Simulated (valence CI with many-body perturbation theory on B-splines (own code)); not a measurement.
Results of a calculation; reference values are marked as such.
No80+: what the settings do

Level of theory: relativistic CI+MBPT: four valence electrons over a frozen Dirac-Fock core [Ar], a basis of 6 s, 6 p, 5 d, 5 f, 1 g functions for each j, with the one-electron correlation potential Σ1 (screened to all orders), the two-electron term Σ2, the three-electron term Σ3, Breit, model QED; selected single and double excitations, second order for the rest, scaled by the run's own slope (own B-spline code, finite nucleus).

No measured spectrum was set against this ion. As an estimate, large intervals hold to a few tenths of a per cent, small ones and those within an open d or f shell to about a per cent. Only levels of the ground parity were solved; by the run's estimate the other parity begins above the list, which can be wrong where configurations are misplaced.

The reference run has the lowest level (3d3/2^4) J=0 and an ionisation energy of 11201.6 eV. Its largest variational space holds 5004 state functions.

Levels are named by their leading jj configuration (3d3/2^4 stands for four electrons in 3d with j = 3/2), which in mixed levels can hold well under half, so a name can repeat and another be missing.

Changed runs:
A. size limit of the variational space 10000 → 1500; Breit term on → off
B. three-electron term on → off
C. logarithmic knot step 0.27 → 0.2; core polarisation of operators on → off
D. Davidson tolerance 2e-05 → 0.03 (bad on purpose)

Excitation energies of the reference run in cm⁻¹, and shifts in cm⁻¹:

```csv
Level,Reference,A,B,C,D
(3d3/2^3 3d5/2) J=1,2536940,+49069,-1225,+0.9,0
(3d3/2^3 3d5/2) J=4,2657500,+89993,+32,+0.9,0
(3d3/2^3 3d5/2) J=2,2729940,+66638,-1491,+0.9,0
(3d3/2^3 3d5/2) J=3,2763480,+69283,-614,+0.9,0
Ionisation energy (eV),11201.6,+16.5,-0.19,+0.0014,0
```

No effect on these energies: D.

Run times: 5 timed runs behind this took 12 to 15 s of wall time each (median 13 s), on one thread of Arm Neoverse V2. The hosts were shared with other jobs.
